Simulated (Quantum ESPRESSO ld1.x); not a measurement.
The numbers below are computed, except where a source is named.
Q: The aim is the polonium ion Po+ in [Hg] 6p3. This ld1.x (Quantum ESPRESSO 7.5) run was made with `OMP_NUM_THREADS=1 ld1.x < ld1.in > ld1.out`. Can the result be used? Name any fault.

```
 &input
    zed=84.0,
    iswitch=1,
    rel=4,
    lsd=1,
    dft='PW',
    config='[Hg] 6p3',
    prefix='ld1',
    max_out_wfc=37,
    file_charge='ld1.rho',
 /
```

Output (excerpt):

```
     Program LD1 v.7.5 starts

 %%%%%%%%%%%%%%%%%%%%%%%%%%%%%%%%%%%%%%%%%%%%%%%%%%%%%%%%%%%%%%%%%%%%%%%%%%%%%%
     Error in routine ld1_readin (1):
     wrong rel
 %%%%%%%%%%%%%%%%%%%%%%%%%%%%%%%%%%%%%%%%%%%%%%%%%%%%%%%%%%%%%%%%%%%%%%%%%%%%%%

     stopping ...
```

A: No (refused). The line at issue: rel=4. The program stops in ld1_readin with "wrong rel": rel takes 0, 1 or 2. The sound input gives -22180.704 hartree.
